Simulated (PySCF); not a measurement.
The vertical singlet excitations below were computed for one of the candidates. Theory: TDDFT PBE0/def2-SVPD, vertical, gas phase, core orbitals frozen in the response (PySCF). Geometries: GFN2-xTB, one conformer each.

| state | E (eV) | λ (nm) | f |
| --- | --- | --- | --- |
| S1 | 4.31 | 287.6 | 0.0001 |
| S2 | 4.82 | 257.5 | 0.0077 |
| S3 | 5.49 | 225.7 | 0.0003 |
| S4 | 6.40 | 193.8 | 0.056 |
| S5 | 6.57 | 188.6 | 0.025 |
| S6 | 6.74 | 184.0 | 0.0040 |
| S7 | 6.79 | 182.6 | 0.0007 |
| S8 | 7.04 | 176.1 | 0.010 |

Triplets computed (Tamm–Dancoff): 3.71, 4.72, 5.01 eV.

Orbital energies (eV): HOMO-3 -9.80, HOMO-2 -9.02, HOMO-1 -7.37, HOMO -6.74, LUMO -0.80, LUMO+1 0.35, LUMO+2 0.77.

Question: Which structure fits? All have the formula C5H8OS.
A. `C=CCOC(C)=S`
B. `C1=CC[C@@H](S1)OC`
C. `O=C1CCSCC1`

Answer: C. Its S1 lies at 4.31 eV; the nearest of the others has S1 at 4.96 eV. S1 is HOMO-1→LUMO (97%). S1 has the pattern of n→π* at C=O. At the same level the other candidates give, for their lowest levels:
- `C=CCOC(C)=S`: 3.42 eV (f 0.000); 5.48 eV (f 0.027); 5.80 eV (f 0.171); 5.92 eV (f 0.087); 6.12 eV (f 0.044); T1 3.02 eV; HOMO -6.51, LUMO -1.33 eV
- `CO[C@H]1CC=CS1`: 4.96 eV (f 0.001); 5.52 eV (f 0.127); 5.70 eV (f 0.021); 6.17 eV (f 0.003); 6.42 eV (f 0.018); T1 3.74 eV; HOMO -6.03, LUMO 0.29 eV

Timing: 3 timed runs behind this (TDDFT PBE0/def2-SVPD; inputs of 15 atoms) took 29 to 35 s of wall time each, on one thread of Arm Neoverse V2 (where recorded). Some hosts were shared with other jobs, which can slow a run.
